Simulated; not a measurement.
Results of a calculation; reference values are marked as such.
Br V, 31 electrons, occupied as [Ar] 3d10 4s2 4p1 (the NIST ground configuration).

Level of theory: Dirac Kohn-Sham, PBE, spin-unpolarised, spherical densities, finite nucleus; open shells fill j = l - 1/2 first; Fermi nuclear charge, rms radius 4.1629 fm (a radial shooting solver on a logarithmic mesh with Libxc functionals).

Energy parts (eV):
part                       energy
total                  -70813.593
kinetic                 72619.602
electron-nucleus      -169375.707
Hartree                 28408.986
exchange-correlation    -2466.473

Orbitals (lengths in bohr, moments of r in powers of bohr):
| orbital | occ. | eigenvalue (eV) | <1/r> | small-component weight |
|---|---|---|---|---|
| 1s1/2 | 2 | -13368.71 | 35.66 | 1.61e-02 |
| 2s1/2 | 2 | -1786.815 | 7.956 | 3.18e-03 |
| 2p1/2 | 2 | -1614.587 | 7.923 | 3.18e-03 |
| 2p3/2 | 4 | -1567.065 | 7.663 | 3.10e-03 |
| 3s1/2 | 2 | -291.8809 | 2.608 | 7.68e-04 |
| 3p1/2 | 2 | -231.9418 | 2.491 | 7.16e-04 |
| 3p3/2 | 4 | -225.0875 | 2.429 | 6.96e-04 |
| 3d3/2 | 4 | -121.0719 | 2.173 | 5.78e-04 |
| 3d5/2 | 6 | -119.9760 | 2.157 | 5.72e-04 |
| 4s1/2 | 2 | -67.2377 | 0.8869 | 1.45e-04 |
| 4p1/2 | 1 | -52.7756 | 0.7872 | 1.19e-04 |
| 4p3/2 | 0 | -51.9571 | 0.7744 | 1.17e-04 |
| 4d3/2 | 0 | -31.4011 | 0.5808 | 7.34e-05 |
| 4d5/2 | 0 | -31.3093 | 0.5789 | 7.31e-05 |
| 5s1/2 | 0 | -27.4655 | 0.4189 | 4.98e-05 |

The highest occupied level is 4p1/2 at -52.776 eV. The density falls to 0.001 e/bohr^3 at r = 3.04 bohr. The electron density at the nucleus is 4.439e+04 e/bohr^3. For comparison, the ionisation energy in NIST's Atomic Spectra Database is 59.60 eV (measured). In exact Kohn-Sham theory the highest level is minus the ionisation energy, but local and semilocal functionals leave it too shallow, through self-interaction and a potential that decays too fast; potentials with the right tail come closer. Summed over all electrons, <r^2> = 15.75 bohr^2, which gives a Langevin (diamagnetic) susceptibility term of -12.5 x 10^-6 cm^3/mol.

Beside tabulated values, note that spin-unpolarised runs miss the spin-polarisation part of the exchange energy of open shells.

Timing: the run behind this took 0.09 s (wall time) on one thread (processor not recorded).
